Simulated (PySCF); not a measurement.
PySCF was given this input:
```python
from pyscf import gto, scf, dft, solvent

mol = gto.M(
    atom='''
C    -2.05976265   -0.44086609    0.16109454
C    -0.65273941   -0.99957258    0.22390892
Se    0.71917085    0.37500969   -0.10069029
H    -2.26099881   -0.01312055   -0.81881256
H    -2.77925264   -1.23661931    0.34637811
H    -2.20013544    0.33464946    0.91112874
H    -0.49877523   -1.77098082   -0.53153488
H    -0.43763451   -1.42162607    1.20628954
''',
    basis='cc-pvdz',
    spin=1,
    verbose=4,
)

mf = dft.UKS(mol)
mf.xc = 'pbe'
mf = mf.PCM()
mf.with_solvent.method = 'COSMO'
mf.with_solvent.eps = 8.93
mf.kernel()
```

Q: What does this run give for the nuclear repulsion energy, <S^2>, total energy, HOMO energy?

A: 
The nuclear repulsion energy is 159.4958 Eh, the <S^2> is 0.752 and the total energy is -2480.238262 Ha. The HOMO energy comes out as -5.01 eV.

These values belong to the state on which the SCF converged, which isn't shown to be the lowest.

Q: Roughly what does it cost on one core?

A: around 13 core-seconds (rough).
